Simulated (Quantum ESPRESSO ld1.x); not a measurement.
Values are calculated unless marked as measured or tabulated.
Question: The aim is the plutonium ion Pu+ in [Rn] 5f6 7s1. This ld1.x (Quantum ESPRESSO 7.5) run was made with `OMP_NUM_THREADS=1 ld1.x < ld1.in > ld1.out`. Can the result be used? Name any fault.

```
 &input
    zed=94.0,
    iswitch=1,
    rel=1,
    dft='XYZ',
    config='[Rn] 5f6 7s1',
    verbosity='high',
    prefix='ld1',
    max_out_wfc=37,
    file_charge='ld1.rho',
 /
```

Output (excerpt):

```
     Program LD1 v.7.5 starts

 %%%%%%%%%%%%%%%%%%%%%%%%%%%%%%%%%%%%%%%%%%%%%%%%%%%%%%%%%%%%%%%%%%%%%%%%%%%%%%
     Error in routine set_dft_from_name (1):
     XYZ: unrecognized dft
 %%%%%%%%%%%%%%%%%%%%%%%%%%%%%%%%%%%%%%%%%%%%%%%%%%%%%%%%%%%%%%%%%%%%%%%%%%%%%%

     stopping ...
```

Answer: No (refused). The line at issue: dft='XYZ'. The program stops in set_dft_from_name with "XYZ: unrecognized dft": the name is not a functional that the program knows. The sound input gives -29556.221 hartree.
